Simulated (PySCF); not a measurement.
# Input and output

[Ac(H2CO)]2+ (doublet). PySCF 2.14.0, UKS PBE0, Ac Stuttgart RSC 1997 with ECP60, O def2-SVP, C def2-SVP, H def2-SVP; non-relativistic Hamiltonian with scalar-relativistic core potentials where named; density fitting; no spin-orbit coupling. Purpose: one electron added, vertical, doublet.

```python
mol = gto.M(atom='''
Ac    -0.00000    -0.00000    -0.12827
O      0.00000     0.00000     2.15869
C     -0.00000     0.00000     3.41819
H      0.96591    -0.00000     3.96618
H     -0.96591     0.00000     3.96618''',
    basis={'Ac': 'Stuttgart RSC 1997', 'O': 'def2-SVP', 'C': 'def2-SVP', 'H': 'def2-SVP'},
    ecp={'Ac': 'Stuttgart RSC 1997'},
    charge=2, spin=1)
mf = dft.UKS(mol, xc='PBE0')
mf.grids.atom_grid = (50, 194)  # f atoms: unpruned, at least (60, 302)
mf = mf.density_fit()  # fitting sets: Ac AutoAux, O def2-universal-JKFIT, C def2-universal-JKFIT, H def2-universal-JKFIT
mf.conv_tol = 1e-08; mf.max_cycle = 55
mf.kernel(dm0)  # dm0: converged density of the relaxed state
```

Run from Python with OMP_NUM_THREADS=2; the lines above give its settings. Where DIIS fails, smearing, a level shift and second-order steps follow.
It took 4.6 s on 2 threads of Arm Neoverse V1, on a shared host, from an already converged density.

(1) Where do the frontier levels lie, over both spins?

(2) What are the Mulliken charges and spins?

(3) How does its energy compare with the relaxed singlet of charge +3 in vacuum?

Open shells may have lower solutions than the one found.

Results:

(1) HOMO -13.50 eV, LUMO -12.08 eV. 

(2) 
```
atom  charge (e)  spin (e)
 Ac1       1.878     0.647
  O2      -0.400    -0.098
  C3       0.184     0.504
  H4       0.169    -0.027
  H5       0.169    -0.027
```

(3) It lies 15.563 eV lower.
